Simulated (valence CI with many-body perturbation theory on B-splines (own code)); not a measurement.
# Rf39+: magnetic and hyperfine properties of the levels

Computed by configuration interaction combined with many-body perturbation theory (CI+MBPT): five valence electrons over a frozen Dirac-Fock core [Kr] 4d10 4f14, radial functions for each j: 11 s, 11 p, 10 d, 8 f, 5 g, 2 h, with the one-electron correlation potential Σ1 (screened to all orders), the two-electron term Σ2, the three-electron term Σ3, Breit, model QED; selected single and double excitations, second order for the rest, scaled by the run's own slope (own B-spline code, finite nucleus).

The last digits are not significant, and no measured levels were compared; by estimate large intervals hold to a few tenths of a per cent, small ones and those within an open d or f shell to about a per cent. The list stops below the first excitations out of the core. The start configuration was taken from a lighter ion of the sequence.

A/g_I is the dipole constant over the nuclear g factor μ/I (μ in nuclear magnetons, uniformly magnetised nucleus), B/Q the quadrupole constant per barn. Both hold the static response of the core; the bare values leave it out. Large factors of s and p1/2 electrons are usually good to 5 to 10 %; those of open d and f shells near neutrality can be off by tens of per cent, and small factors of p3/2, d and f electrons come from cancelling terms and can be off by a factor of two or in sign, in half-filled shells by more. B is blank for J = 1/2, where it vanishes, and for nearly pure S terms. Energies count from the lowest level.

Levels are named by their leading jj configuration (3d3/2^4 stands for four electrons in 3d with j = 3/2), which in mixed levels can hold well under half, so a name can repeat and another be missing.

```csv
Level,E (cm⁻¹),g,A/g_I (MHz),A/g_I bare,B/Q (MHz/b),B/Q bare
(5s^2 5p1/2^2 5p3/2) J=3/2,0,1.344,54400,50000,128000,122000
(5s^2 5p1/2^2 5d3/2) J=3/2,1153600,0.789,28400,27000,23100,20900
(5s^2 5p1/2 5p3/2^2) J=3/2,1256600,1.463,-181000,-177000,9850,9450
(5s^2 5p1/2 5p3/2^2) J=5/2,1288800,1.196,291000,279000,38.3,75.1
(5s^2 5p1/2 5p3/2^2) J=1/2,1332000,0.660,1240000,1190000,,
(5s^2 5p1/2^2 5d5/2) J=5/2,1423100,1.202,11800,11100,14400,12100
(5s 5p1/2^2 5p3/2^2) J=5/2,2014300,1.470,683000,656000,27400,26400
(5s 5p1/2^2 5p3/2^2) J=1/2,2107300,2.046,3170000,3060000,,
(5s 5p1/2^2 5p3/2^2) J=3/2,2114800,1.186,-558000,-541000,-19800,-19100
```

Cost: the run behind this needed 2.4 min (wall time) on one thread of Arm Neoverse V1. The host was shared, so the time is rough.
